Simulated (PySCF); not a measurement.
Compound: Cu(py)(CF3), C₆H₅CuF₃N (singlet state).
SMILES: `F[C](F)(F)[Cu]<-[n]1ccccc1`

The closed-shell ground state was solved at several levels (PySCF, density fitting, gas phase, non-relativistic). Geometry: PBE0-D3(BJ)/def2-SVP; no solvent, vibrations or thermal averaging.

| level | basis functions | HOMO (eV) | LUMO (eV) | gap (eV) | dipole (D) |
| --- | --- | --- | --- | --- | --- |
| CAM-B3LYP/def2-SVPD | 283 | -7.66 | -1.32 | 6.34 | 11.65 |
| PBE/pcJ-1 (pcSseg-1 on Cu) | 365 | -4.79 | -3.11 | 1.68 | 10.20 |
| PBE0/pcSseg-1 (pcSseg-2 on Cu) | 268 | -6.08 | -2.33 | 3.75 | 11.07 |
| PBE/pcSseg-1 (pcSseg-2 on Cu) | 268 | -4.88 | -3.14 | 1.74 | 10.15 |

Q: What might B3LYP/pcSseg-1 (pcSseg-2 on Cu) (268 basis functions) give for the same quantities?

A: HOMO -5.92 eV, LUMO -2.50 eV, gap 3.42 eV, dipole 10.97 D.

Q: Over all these levels, which gives the widest orbital gap and which the narrowest?

A: CAM-B3LYP/def2-SVPD (range-separated hybrid) has the widest, 6.34 eV, and PBE/pcJ-1 (pcSseg-1 on Cu) (GGA) the narrowest, 1.68 eV. Functional and basis both differ between the two, so the spread mixes both effects.

Q: In the pcSseg-1 (pcSseg-2 on Cu) basis, how does the gap go with the fixed share of exact exchange?

A: PBE (0 %) 1.74 eV; B3LYP (20 %) 3.42 eV; PBE0 (25 %) 3.75 eV. Each rise in the share widens the gap here.

Q: How far do the dipole and the HOMO energy spread over the levels?

A: The dipole runs from 10.15 to 11.65 D (mean 10.81 D) and the HOMO from -7.66 to -4.79 eV.

Wall times with 16 atoms in the input: B3LYP/pcSseg-1 Cu:pcSseg-2 NMR shielding, 29 s; PBE0/pcSseg-1 Cu:pcSseg-2 NMR shielding, 40 s; PBE/pcSseg-1 Cu:pcSseg-2 NMR shielding, 44 s; PBE/pcJ-1 Cu:pcSseg-1 indirect spin-spin coupling, 59 s; TDDFT CAM-B3LYP/def2-SVPD, 83 s. They ran on 2 threads of AMD EPYC 9R45. This isn't a like-for-like benchmark. The hosts were shared, so the times are rough.
